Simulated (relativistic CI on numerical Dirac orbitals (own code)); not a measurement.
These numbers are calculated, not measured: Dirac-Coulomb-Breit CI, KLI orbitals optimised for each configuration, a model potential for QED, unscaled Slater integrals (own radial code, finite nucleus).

The strongest absorption lines from the ground level of an ion, among the configurations computed and to levels below about 503 eV (vacuum wavelength in Å, gf): 25.099 (0.021), 28.481 (0.64), 29.438 (6.7), 30.743 (1.6), 38.653 (2.2e-06), 42.577 (7.5e-06), 42.797 (1.8e-05), 43.533 (6.4e-06).

Task: Which ion is it?
A. Bh L
B. Lr XLVI
C. Es XLII
D. Es XL

Result: C. Es XLII has 58 electrons and the ground level 4s2 4p6 4d10 4f12 3H_6; the strongest line goes to 4s2 4p6 4d9 4f13 3G°_5. The pattern of lines fixes the number of electrons, and along that sequence the line energies rise steadily with the charge (about as its square where n changes within one kind of shell, about linearly where n is kept but much faster in heavy ions where fine structure, which grows about as Z⁴, sets the gap, and irregularly where shells cross), which fixes Z. Configurations outside the model, such as inner-shell arrays, can give stronger lines. At this charge energies of transitions that change n are usually good to better than 1 %, and those within a shell (Δn = 0) to a few per cent.

LS names give the leading component of a level, which can be under half, so a name can repeat, a term be missing and a line seem to break the LS rules.

Time and hardware: the calculation behind this took 1.8 s of wall time on one thread (processor not recorded).
